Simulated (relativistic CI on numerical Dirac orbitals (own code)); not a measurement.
Calculated at this level of theory: Dirac-Coulomb-Breit CI, KLI orbitals optimised for each configuration, model QED, unscaled Slater integrals (own radial code, finite nucleus).

Configurations in the expansion (outside the closed core [Ar] 3d10): 4s²4p⁶4d¹⁰4f¹³, 4s²4p⁶4d⁹4f¹⁴, 4s²4p⁶4d¹⁰4f¹²5s, 4s²4p⁶4d¹⁰4f¹¹5s², 4s²4p⁶4d¹⁰4f¹²5p, 4s²4p⁵4d¹⁰4f¹⁴, 4s²4p⁶4d¹⁰4f¹¹5s5p, 4s²4p⁶4d¹⁰4f¹²5d, 4s²4p⁶4d¹⁰4f¹¹5p², 4s²4p⁶4d⁹4f¹³5s, 4s²4p⁶4d¹⁰4f¹¹5s5d, 4s²4p⁶4d⁹4f¹²5s², 4s4p⁶4d¹⁰4f¹⁴, 4s²4p⁶4d¹⁰4f¹²5f, 4s²4p⁶4d⁸4f¹⁴5s, 4s²4p⁶4d¹⁰4f¹¹5p5d, 4s²4p⁶4d⁹4f¹²5s5p, 4s²4p⁶4d⁹4f¹³5p, 4s²4p⁶4d¹⁰4f¹²6s, 4s²4p⁶4d⁸4f¹⁴5p, 4s²4p⁶4d¹⁰4f¹²5g, 4s²4p⁶4d¹⁰4f¹¹5d², 4s²4p⁶4d⁹4f¹²5p², 4s²4p⁶4d¹⁰4f¹²6p, 4s²4p⁶4d⁸4f¹³5s², 4s²4p⁶4d⁹4f¹³5d, 4s²4p⁵4d¹⁰4f¹²5s², 4s²4p⁶4d⁸4f¹⁴5d, 4s²4p⁶4d¹⁰4f¹²6d, 4s²4p⁵4d¹⁰4f¹³5s, 4s²4p⁵4d⁹4f¹⁴5s, 4s²4p⁶4d¹⁰4f¹²7s, 4s²4p⁶4d⁹4f¹³6s, 4p⁶4d¹⁰4f¹⁴5s. Levels of other configurations are missing.

At this charge energies of transitions that change n are usually good to better than 1 %, and those within a shell (Δn = 0) to a few per cent.

Outline of the computed level scheme of Md XLIII. Lowest level of each configuration: 4s²4p⁶4d¹⁰4f¹³ ²F°7/2 at 0.000 eV; 4s²4p⁶4d¹⁰4f¹²5s ⁴H13/2 at 290.255 eV; 4s²4p⁶4d¹⁰4f¹²5p ⁴G°11/2 at 379.266 eV.

Some strong electric-dipole decays among the lowest 45 levels: 4s²4p⁶4d¹⁰4f¹²5p ²H°11/2 → 4s²4p⁶4d¹⁰4f¹²5s ²I13/2 (4.5e+10 s⁻¹); 4s²4p⁶4d¹⁰4f¹²5p ²F°7/2 → 4s²4p⁶4d¹⁰4f¹²5s ⁴F9/2 (4.5e+10 s⁻¹); 4s²4p⁶4d¹⁰4f¹²5p ⁴G°11/2 → 4s²4p⁶4d¹⁰4f¹²5s ⁴H13/2 (4.4e+10 s⁻¹); 4s²4p⁶4d¹⁰4f¹²5p ²K°13/2 → 4s²4p⁶4d¹⁰4f¹²5s ²I11/2 (3.9e+10 s⁻¹); 4s²4p⁶4d¹⁰4f¹²5p ²I°13/2 → 4s²4p⁶4d¹⁰4f¹²5s ²H11/2 (3.7e+10 s⁻¹); 4s²4p⁶4d¹⁰4f¹²5p ²G°9/2 → 4s²4p⁶4d¹⁰4f¹²5s ²F7/2 (3.6e+10 s⁻¹); 4s²4p⁶4d¹⁰4f¹²5p ⁴I°11/2 → 4s²4p⁶4d¹⁰4f¹²5s ⁴H9/2 (3.4e+10 s⁻¹); 4s²4p⁶4d¹⁰4f¹²5p ²G°9/2 → 4s²4p⁶4d¹⁰4f¹²5s ⁴F9/2 (2.6e+10 s⁻¹).

LS names give the leading component of a level, which can be under half, so a name can repeat, a term be missing and a line seem to break the LS rules.

Time and hardware: the calculation behind this took 19 s (wall time) on one thread (processor not recorded).
